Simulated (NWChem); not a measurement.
```csv
,SMILES,formula,geometry optimised at
A,N[Se]S,NH3SeS,B3LYP/6-31G* (spherical d)
B,[NH2][Ga]([Cl])[Cl],GaNH2Cl2,PBE0/def2-SVP
C,[NH2][Mg][NH2],MgN2H4,PBE0/def2-SVP
D,[CH3][SnH3],CH6Sn,PBE0/def2-SVP
```

Rank by dipole moment, lowest first, as NWChem gives it at LDA (Slater exchange, PW92)/def2-TZVP; def2 core potentials past Kr. Flexible species stand in one conformer each, which need not be the lowest.

C (0.00 D), D (0.77 D), A (2.12 D), B (2.77 D)
